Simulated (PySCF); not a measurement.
Problem. Give a PBE0-D3(BJ)/def2-SVP geometry of SnClMe3, `[CH3][Sn]([CH3])([CH3])[Cl]`.

Solution. 
```
atom  x, y, z in Å
Sn1    0.0062   -0.0070    0.3840
Cl2    0.0230    0.0076    2.7624
C3     2.0651   -0.0106   -0.2108
H4     2.5767    0.8546    0.2327
H5     2.1363    0.0520   -1.3068
H6     2.5554   -0.9326    0.1298
C7    -1.0224    1.7849   -0.1794
H8    -2.0518    1.7576    0.2034
H9    -1.0480    1.8807   -1.2748
H10   -0.5062    2.6571    0.2449
C11   -1.0490   -1.7892   -0.1647
H12   -2.0776   -1.7404    0.2182
H13   -0.5494   -2.6683    0.2642
H14   -1.0778   -1.8901   -1.2598
```

Orientation and origin are arbitrary. Atoms count from 1 in this order. All 3 C–Sn bonds measure 2.142 to 2.143 Å. Sn1 (tin bonded to 3 C and Cl) is distorted tetrahedral (angles from 105.1° to 113.6°).

Bonds between heavy atoms (Å): Sn1–Cl2 2.379, Sn1–C3 2.143, Sn1–C7 2.142, Sn1–C11 2.143.

Theory: PBE0-D3(BJ)/def2-SVP geometry optimisation, gas phase, def2 core potentials past Kr in PySCF 2.14.0.

Point group: near C3v, missed by 0.14 Å at most; the miss may be what the optimiser left on a soft mode. No frequency check.

Timing: the PBE0-D3(BJ)/def2-SVP geometry optimisation behind this (14 atoms in its input) took 54 s of wall time on one thread of Arm Neoverse V1, with a peak memory of 0.49 GiB. The host was shared with other jobs, which can slow a run.
